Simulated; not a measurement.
Species: Ba14+. Configuration: [Ar] 3d10 4s1 4p6 4d7 (not the ground configuration).

Method: scalar-relativistic Kohn-Sham, SCAN, spin-unpolarised, spherical densities, finite nucleus; meta-GGA in the generalised Kohn-Sham scheme; Fermi nuclear charge, rms radius 4.8378 fm; computed with a radial shooting solver on a logarithmic mesh with Libxc functionals.

Energy parts (hartree):
total: -8062.9806
kinetic: 8514.8196
electron-nucleus: -19067.4828
Hartree: 2677.7910
exchange-correlation: -188.1084

Orbitals (lengths in bohr, moments of r in powers of bohr):
| orbital | occ. | eigenvalue (hartree) | <r^4> |
|---|---|---|---|
| 1s | 2 | -1382.385 | 2.077e-06 |
| 2s | 2 | -228.2494 | 0.0003460 |
| 2p | 6 | -205.6630 | 0.0002523 |
| 3s | 2 | -56.66112 | 0.01409 |
| 3p | 6 | -49.35525 | 0.01473 |
| 3d | 10 | -38.80955 | 0.01239 |
| 4s | 1 | -18.81464 | 0.3236 |
| 4p | 6 | -16.34470 | 0.3986 |
| 4d | 7 | -12.71460 | 0.5485 |

The highest occupied level is 4d at -345.98 eV. The electron density at the nucleus is 3.333e+05 e/bohr^3 (large components only). The density falls to 0.001 e/bohr^3 at r = 1.83 bohr. Summed over all electrons, <r^2> = 9.540 bohr^2, which gives a Langevin (diamagnetic) susceptibility term of -7.56 x 10^-6 cm^3/mol.

The calculation behind this needed 0.12 s (wall time) on one thread (processor not recorded).
